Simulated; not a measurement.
Species: Sg II. Configuration: [Rn] 5f14 6d3 7s2 (the NIST ground configuration). All-electron calculation, Dirac Kohn-Sham, PBE, spin-unpolarised, spherical densities, point nucleus; open shells fill j = l - 1/2 first. Program: a radial shooting solver on a logarithmic mesh with Libxc functionals.

Normalised radial functions P(r) = r R(r) (large component), r in bohr:

```
   r/bohr * 5f7/2 (the largest magnitude, 1.13, reaches the edge; | marks zero)
 0.001416                             *
 0.002251                             *
 0.003609                             *
 0.005786                             *
 0.009203                             *
  0.01475                             *
  0.02346                             *
  0.03762                             |*
  0.06031                             |  *
  0.09592                             |       *
   0.1538                             |             *
   0.2465                             |           *
   0.3921                     *       |
   0.6286  *                          |
   0.9997      *                      |
    1.603                    *        |
     2.57                           * |
    4.087                             *
    6.552                             *
```

5f7/2: eigenvalue -35.878 eV, 1 radial node at r = 0.335 bohr, <r> = 0.877 bohr, 90 % of the charge inside 1.36 bohr.

Run time: the run behind this took 0.21 s of wall time on one thread (processor not recorded).
